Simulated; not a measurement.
Fractional charge and spin in the 6s shell of radon: the spin-up occupation runs from 0 to 1 and the spin-down occupation from 0 to 1; the fullest corner is Rn2+, [Xe] 4f14 5d10 6p(up 2, down 2) 6s(up 1, down 1). All-electron calculation, scalar-relativistic Kohn-Sham, PBE, spin-polarised, spherical densities, point nucleus. Program: a radial shooting solver on a logarithmic mesh with Libxc functionals. Energy (eV) minus the two flat planes that join the four corners (they meet along the diagonal where the two added fractions sum to one electron); zero is where a piecewise linear energy would lie.

down \ up       0    0.25     0.5    0.75       1
0           0.000  -1.085  -1.443  -1.079   0.000
0.25       -1.085  -1.386  -0.967   0.165  -1.032
0.5        -1.443  -0.967   0.220  -0.925  -1.372
0.75       -1.079   0.165  -0.925  -1.319  -1.025
1           0.000  -1.032  -1.372  -1.025   0.000

Corners above the fullest one (they belong to Rn3+ and the next ion): (up 1, down 0) 45.964 eV, (up 0, down 1) 45.964 eV, (up 0, down 0) 104.07 eV. With half an added electron in each spin the energy lies 0.220 eV from the planes, and with half an added electron in spin up alone -1.443 eV. The planes are only a guide here: the flat-plane condition holds for ground states with one frontier orbital, while this shell lies below other occupied shells, so the corners above the fullest one are inner-hole states and not the ground states of those ions.

Cost: 15 timed runs behind this took 0.35 to 0.4 s of wall time each (median 0.38 s), on one thread (processor not recorded).
